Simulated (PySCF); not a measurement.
Job file and geometry (Å, from GFN2-xTB) of an NMR shielding run on `O=CO/C=[C](/F)[GeH2][F]`, C3H4F2GeO2, PySCF, GIAO PBE0/pcSseg-1 NMR shielding, non-relativistic, gas phase; density fitting, a coarse starting grid and PySCF grid level 2 are the driver's defaults:

```
$ OMP_NUM_THREADS=1 python probes_run.py task.json out

{"job": {"kind": "nmr", "xc": "PBE0", "basis": "pcSseg-1"}, "charge": 0, "multiplicity": 1}
O     -0.552469    -1.617262     0.172062
C     -1.508192    -1.247603    -0.459067
O     -1.750736    -0.049952    -0.924072
C     -0.900862     1.019378    -0.742054
C      0.279167     1.066339    -0.125581
F      0.844963     2.291707    -0.128906
Ge     1.424230    -0.270322     0.807110
F      2.789702     0.752841     1.221026
H     -2.338377    -1.918883    -0.731674
H     -1.326662     1.908495    -1.193433
H      2.085654    -1.265256    -0.086277
H      0.954780    -0.670166     2.164840
```

Question: Write the output of this run.

Answer: 
```
coarse grid: 53808 points
cycle   1  E = -2542.6205070459  dE =  6.637e-01  |g| = 1.344e+00  |ddm| = 3.351e+00
cycle   2  E = -2542.1657552801  dE =  4.548e-01  |g| = 2.105e+00  |ddm| = 1.995e+00
cycle   3  E = -2542.8284998991  dE = -6.627e-01  |g| = 3.528e-01  |ddm| = 1.455e+00
cycle   4  E = -2542.8459693368  dE = -1.747e-02  |g| = 1.395e-01  |ddm| = 2.685e-01
cycle   5  E = -2542.8487982002  dE = -2.829e-03  |g| = 5.151e-02  |ddm| = 1.012e-01
cycle   6  E = -2542.8492164378  dE = -4.182e-04  |g| = 7.817e-03  |ddm| = 3.518e-02
cycle   7  E = -2542.8492258540  dE = -9.416e-06  |g| = 3.466e-03  |ddm| = 6.844e-03
cycle   8  E = -2542.8492281700  dE = -2.316e-06  |g| = 5.680e-04  |ddm| = 2.601e-03
final grid: 113776 points
cycle   9  E = -2542.8492491128  dE =  1.004e-07  |g| = 1.022e-03  |ddm| = 1.551e-03
cycle  10  E = -2542.8492484809  dE =  6.319e-07  |g| = 1.984e-03  |ddm| = 2.171e-03
cycle  11  E = -2542.8492493370  dE = -8.561e-07  |g| = 1.798e-04  |ddm| = 1.440e-03
cycle  12  E = -2542.8492493423  dE = -5.260e-09  |g| = 2.527e-05  |ddm| = 1.117e-04
cycle  13  E = -2542.8492493424  dE = -1.000e-10  |g| = 8.255e-06  |ddm| = 1.905e-05
converged SCF energy = -2542.8492493424

GIAO shielding tensors (ppm)
atom      isotropic    diamagn.    paramagn.     s11        s22        s33       span
  0 O      -86.991     402.484    -489.475   -354.409   -182.594    276.030    630.439
  1 C       20.883     248.362    -227.479    -74.894     56.482     81.061    155.955
  2 O      103.991     396.852    -292.860    -81.466    149.553    243.887    325.353
  3 C       40.735     251.605    -210.871    -58.386     79.597    100.994    159.380
  4 C       14.966     257.582    -242.616    -76.751     41.964     79.685    156.435
  5 F      300.322     475.244    -174.923    196.921    325.262    378.782    181.861
  6 Ge    1436.352    2752.674   -1316.322   1328.173   1480.864   1500.019    171.847
  7 F      379.747     473.611     -93.865    354.909    377.157    407.174     52.265
  8 H       23.668      25.904      -2.236     19.127     23.659     28.219      9.092
  9 H       24.184      29.354      -5.170     21.632     23.339     27.580      5.948
 10 H       25.962      27.948      -1.987     18.687     22.508     36.690     18.003
 11 H       25.942      27.910      -1.968     18.683     22.445     36.699     18.017
```

Relativistic effects, spin–orbit coupling among them, are left out; they matter for Ge and for the light atoms bonded to it.

Size and cost of the density-fitted run: 180 basis functions, 49 s wall time on 1 thread of an Arm Neoverse N1, shared host; peak memory 0.86 GiB.
